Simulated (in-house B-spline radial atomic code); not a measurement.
Ionisation energies with and without relativity, with size and susceptibility from the Dirac run. Dirac energy differences include first-order Breit, QED and recoil terms. NIST's values go from ground level to ground level; the uncertainty of those that are theory runs from under 0.1 % in few-electron ions to several per cent in heavy many-electron ones. Computed with an all-electron radial atomic-structure program (B-spline basis): non-relativistic Hartree-Fock and Dirac-Hartree-Fock, averages of the configuration (point nuclei without relativity, finite nuclei with it).

Some pairs differ by more than the removed electron.

| ion | configuration | configuration after | ionisation non-relativistic (eV) | ionisation Dirac Breit and QED (eV) | tabulated value (eV) | tabulated kind | radius at density 0.001 (bohr) | diamagnetic susceptibility (10⁻⁶ cm³/mol) |
| --- | --- | --- | --- | --- | --- | --- | --- | --- |
| Bi+ | [Xe] 4f14 5d10 6s2 6p2 | [Xe] 4f14 5d10 6s2 6p1 | 14.600 | 14.824 | 16.703 | measured | 4.376 | -48.272 |
| Po+ | [Xe] 4f14 5d10 6s2 6p3 | [Xe] 4f14 5d10 6s2 6p2 | 16.173 | 16.448 | 19.3 | semi-empirical | 4.381 | -49.927 |
| At+ | [Xe] 4f14 5d10 6s2 6p4 | [Xe] 4f14 5d10 6s2 6p3 | 17.765 | 18.099 | 17.88 | semi-empirical | 4.343 | -50.983 |
| Rn+ | [Xe] 4f14 5d10 6s2 6p5 | [Xe] 4f14 5d10 6s2 6p4 | 19.381 | 19.780 | 18.99 | tabulated theory | 4.285 | -51.631 |
| Fr+ | [Xe] 4f14 5d10 6s2 6p6 | [Xe] 4f14 5d10 6s2 6p5 | 21.025 | 21.497 | 22.4 | semi-empirical | 4.217 | -51.99 |
| Ra+ | [Rn] 7s1 | [Xe] 4f14 5d10 6s2 6p6 | 8.544 | 9.436 | 10.14718 | measured | 4.824 | -64.513 |
| Ac+ | [Rn] 7s2 | [Rn] 7s1 | ? | ? | ? | semi-empirical | ? | ? |
| Th+ | [Rn] 6d1 7s2 | [Rn] 5f1 6d1 | - | 11.928 | 12.1 | measured | 5.19 | -72.912 |
| Pa+ | [Rn] 5f2 7s2 | [Rn] 5f2 6d1 | 7.326 | 11.390 | 11.9 | semi-empirical | 5.135 | -69.835 |
| U+ | [Rn] 5f3 7s2 | [Rn] 5f4 | - | 12.580 | 11.6 | measured | 5.086 | -68.635 |
| Np+ | [Rn] 5f4 6d1 7s1 | [Rn] 5f5 | ? | ? | ? | semi-empirical | ? | ? |
| Pu+ | [Rn] 5f6 7s1 | [Rn] 5f6 | ? | ? | ? | semi-empirical | ? | ? |
| Am+ | [Rn] 5f7 7s1 | [Rn] 5f7 | 9.299 | 10.800 | 11.7 | semi-empirical | 4.586 | -58.606 |

Fill in the row of Ac+.

ionisation non-relativistic (eV): 9.565; ionisation Dirac Breit and QED (eV): 10.542; tabulated value (eV): 11.75; radius at density 0.001 (bohr): 5.243; diamagnetic susceptibility (10⁻⁶ cm³/mol): -72.046.

Fill in the row of Np+.

ionisation non-relativistic (eV): 4.642; ionisation Dirac Breit and QED (eV): 11.187; tabulated value (eV): 11.5; radius at density 0.001 (bohr): 4.81; diamagnetic susceptibility (10⁻⁶ cm³/mol): -63.506.

Fill in the row of Pu+.

ionisation non-relativistic (eV): 9.214; ionisation Dirac Breit and QED (eV): 10.652; tabulated value (eV): 11.5; radius at density 0.001 (bohr): 4.626; diamagnetic susceptibility (10⁻⁶ cm³/mol): -59.653.

Time and hardware: 50 timed runs behind this took 0.11 to 2.7 s of wall time each (median 1.6 s), on one thread (processor not recorded).
